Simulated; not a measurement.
def2 core potentials replace the inner electrons of In, Sb.

Z-matrix (Å, degrees):
```
In
Sb 1 2.8003
H 2 1.7289 1 101.81
Sb 1 2.8003 2 110.45 3 -172.31
H 4 1.7289 1 101.81 2 172.31
Sb 1 2.8319 2 110.11 3 65.87
H 6 1.7243 1 103.44 2 -69.76
H 6 1.7243 7 94.87 1 105.08
In 2 2.8506 3 105.89 1 -116.17
H 9 1.7475 2 114.48 3 -58.88
Sb 9 2.8077 10 119.72 2 130.90
In 11 2.8077 9 116.05 10 172.07
H 12 1.7475 11 119.72 9 -172.07
In 11 2.8584 9 111.17 10 43.73
H 14 1.7403 11 111.01 9 -39.18
H 14 1.7403 15 129.17 11 143.92
Sb 1 2.9316 2 108.26 3 -53.94
H 17 1.7209 1 115.31 2 64.94
H 17 1.7209 18 95.84 1 -121.59
In 17 2.8524 18 107.34 19 -110.23
Sb 20 2.8108 17 106.20 18 -71.11
H 21 1.7279 20 102.04 17 69.70
Sb 20 2.8108 21 108.80 22 -176.36
H 23 1.7279 20 102.04 21 176.36
In 21 2.8458 22 104.98 20 -113.05
H 25 1.7430 21 117.55 22 -55.59
Sb 25 2.8269 26 119.89 21 126.56
H 27 1.7277 25 101.28 26 53.91
In 27 2.8269 28 101.28 25 -117.90
H 29 1.7430 27 119.89 28 -53.91
Sb 20 2.8975 21 112.02 22 -51.96
H 31 1.7187 20 109.86 21 66.79
H 31 1.7187 32 95.50 20 -113.44
In 31 2.8912 32 109.25 33 -112.62
H 34 1.7343 31 117.39 32 51.64
Sb 34 2.8632 35 122.81 31 117.91
H 36 1.7207 34 102.35 35 53.35
H 36 1.7212 37 94.84 34 106.45
Sb 34 2.8632 35 122.81 31 -117.91
H 39 1.7207 34 102.35 35 -53.35
H 39 1.7212 40 94.84 34 -106.45
In 2 2.9667 3 116.43 1 117.03
H 42 1.7484 2 101.01 3 61.49
Sb 42 2.8088 43 119.36 2 -109.73
In 44 2.8088 42 114.25 43 179.41
H 45 1.7484 44 119.36 42 -179.41
Sb 42 2.8479 43 112.40 2 117.90
H 47 1.7260 42 105.03 43 -56.98
In 47 2.8201 48 102.91 42 123.25
H 49 1.7444 47 121.08 48 49.89
Sb 49 2.8201 50 121.08 6 112.19
H 51 1.7260 49 102.91 50 -49.89
In 44 2.8695 42 112.94 43 48.52
H 53 1.7439 44 108.53 42 174.33
H 53 1.7439 54 128.01 11 112.80
In 44 2.9336 42 104.17 43 -67.58
H 56 1.7446 44 104.37 42 52.40
H 56 1.7446 57 127.13 44 -121.02
Sb 56 2.8896 57 108.40 58 -132.01
H 59 1.7272 56 100.23 57 70.68
In 59 2.8714 60 98.45 56 121.27
H 61 1.7428 59 111.51 60 -72.05
H 61 1.7443 62 127.11 47 118.69
In 59 2.8714 60 98.45 61 117.46
H 64 1.7428 59 111.51 60 72.05
H 64 1.7443 65 127.11 51 -118.69
```
Charge 0, multiplicity 1.

Q: Estimate the total energy, vertical ionisation energy (Delta-SCF), HOMO–LUMO gap, dipole moment, vertical electron affinity (Delta-SCF), LUMO and HOMO that PBE-D3(BJ)/def2-SVP returns for this input.

A: 
The total energy is -6477.9599 Ha, the vertical ionisation energy (Delta-SCF) is 6.19 eV and the HOMO–LUMO gap is 1.37 eV. The dipole moment comes out as 5.899 e·Å. The vertical electron affinity (Delta-SCF) comes out as 2.42 eV and the LUMO is -3.60 eV. The HOMO is -4.97 eV.
